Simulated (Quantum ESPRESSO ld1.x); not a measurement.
Results of a calculation; reference values are marked as such.
Species: U40+. Configuration: [Kr] 4d10 4f6. Code: ld1.x of Quantum ESPRESSO 7.5. Model: scalar-relativistic Kohn-Sham, LDA (Slater exchange, Perdew-Zunger correlation), spin-polarised, spherical densities, point nucleus; open shells are filled with parallel spins first.

Unscreened Slater integrals over Kohn-Sham orbitals (hartree). They are taken over the spin-up orbitals.

integral     value
F0(4f,4f)   2.9101
F2(4f,4f)   1.5506
F4(4f,4f)   1.0142
F6(4f,4f)  0.74284
F0(4f,4d)   2.7792
F2(4f,4d)   1.3865
F4(4f,4d)  0.90073
G1(4f,4d)   1.4326
G3(4f,4d)  0.98543
G5(4f,4d)  0.72316
F0(4f,4p)   2.7941
F2(4f,4p)   1.4131
G2(4f,4p)   1.1309
G4(4f,4p)  0.82750
F0(4f,4s)   2.8884
G3(4f,4s)   1.0349
F0(4d,4d)   2.7099
F2(4d,4d)   1.3814
F4(4d,4d)  0.93863
F0(4d,4p)   2.7203
F2(4d,4p)   1.3946
G1(4d,4p)   1.7433
G3(4d,4p)   1.1126
F0(4d,4s)   2.7991
G2(4d,4s)   1.3958
F0(4p,4p)   2.7378
F2(4p,4p)   1.4259
F0(4p,4s)   2.8162
G1(4p,4s)   1.8863
F0(4s,4s)   2.9053

Derived for the open shells (J is the average intra-shell exchange parameter used in DFT+U). 4f: F4/F2 = 0.654, F6/F2 = 0.479, J = (286 F2 + 195 F4 + 250 F6)/6435 = 0.1285 hartree.

Time and hardware: the calculation behind this took 0.86 s of wall time on one thread (processor not recorded).
